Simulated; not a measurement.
Results of a calculation; reference values are marked as such.
Numerical settings for the fermium ion Fm+, [Rn] 5f12 7s1. Code: a radial shooting solver on a logarithmic mesh with Libxc functionals. Model: scalar-relativistic Kohn-Sham, PBE, spin-polarised, spherical densities, point nucleus; open shells are filled with parallel spins first (spin-orbit coupling, left out, can overturn this in heavy ions). The defaults (mesh step 0.008 in ln r, mesh end at 40 bohr or more with all orbitals vanishing there, Anderson mixing 0.5 over 9 steps, residual threshold near 1e-9 with the energy settled to 1e-9 hartree or 1e-11 of itself, here a cap of 58 iterations) give E = -34733.434 hartree and 7s at -9.937 eV in 16 iterations. Run on one thread of a shared host, so times are rough (Arm Neoverse V1): 0.43 s of CPU time, 0.43 s wall, 16 iterations on 2686 mesh points. Changes against that run (0 stands for a change within the tolerance of the run):

| setting | iterations | converged | E (mhartree) | e(7s) (meV) | CPU (s) |
|---|---|---|---|---|---|
| mesh step in ln r 0.2 | 4 | no | diverged | - | 0.02 |
| mesh step in ln r 0.02 | 16 | yes | +0.00247 | 0 | 0.19 |
| mesh step in ln r 0.012 | 16 | yes | 0 | 0 | 0.3 |
| mesh end (bohr) 20 | 16 | yes | 0 | 0 | 0.42 |
| mesh end (bohr) 1 | 14 | level above zero | +4.21e+05 | +1.84e+06 | 0.31 |
| residual threshold 1e-13 | 23 | yes | 0 | 0 | 0.5 |
| residual threshold 1e-16 | 58 | no | 0 | 0 | 0.74 |
| mixing 1.5 | 16 | yes | 0 | 0 | 0.45 |
| linear mixing, mixing 1 | 58 | no | +2e+06 | +8.26e+03 | 4.7 |
| linear mixing, mixing 0.05 | 58 | no | -170 | -264 | 1.6 |
| mixing history 3 | 19 | yes | 0 | 0 | 0.48 |
| iteration cap 8 | 8 | no | +0.0119 | +0.283 | 0.26 |

Settled on a wrong energy, with an occupied level pushed above zero by the early mesh end: mesh end (bohr) 1 (+421 hartree). Apart from these: no run marked as converged misses the energy by more than 1 mhartree. A mesh that ends early acts as a hard wall.
